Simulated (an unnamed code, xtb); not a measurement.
**Isomers of C3HSe in order of energy**

3 gas-phase structures of C3HSe, found in a search over its isomers (lower ones may exist). Each was relaxed with GFN2-xTB:

A. `[CH]=C=C=[Se]`, a doublet
B. a doublet given by its coordinates
C. `[C]#CC=[Se]`, a doublet

B (Å):

```xyz
5

C    -1.8705   -2.5547    1.4404
C    -1.0345   -2.2247    2.4565
C    -1.5643   -1.1666    1.6945
Se   -1.6834    0.5384    1.3869
H    -0.3889   -2.4201    3.2802
```

Close contacts (Å): C1–C2 1.36, C1–C3 1.44, C2–C3 1.41, C3–Se4 1.74, C2–H5 1.06.

Problem. Estimate their order in r2SCAN-D4/def2-SVP energy at these geometries, lowest first.

Solution. Calculated order at r2SCAN-D4/def2-SVP: A (0.0), B (12.6), C (43.6) kcal/mol.

Energies above the lowest of each column, in kcal/mol; the last columns are at PBE0-D3(BJ)/pcseg-1 geometries (a dash: not run or not comparable):

```tsv
structure	GFN2-xTB	HF/STO-3G	r2SCAN-D4/def2-SVP	PBE0-D3(BJ)/pcseg-1	CCSD(T)/def2-SVP
A	0.0	0.0	0.0	not converged	–
B	22.6	31.2	12.6	0.0	0.0
C	35.7	24.8	43.6	26.0	36.8
```

CCSD(T)/def2-SVP puts B lowest of those it was run on; GFN2-xTB picks A, HF/STO-3G picks A, r2SCAN-D4/def2-SVP picks A. Frequencies (PBE0-D3(BJ)/pcseg-1) were run for B, C alone. Open shells are spin-unrestricted, some with notable spin contamination. Large T1 diagnostics make some coupled-cluster values less sure.

Programs: unnamed code, xtb 6.7.1.

Wall times with 5 atoms in the input: unnamed code (14 runs), 1.7 s to 1.7 min each. They ran on one thread of Arm Neoverse V1. The times give a sense of scale. The hosts were shared, so the times are rough. The unnamed code was a development build.
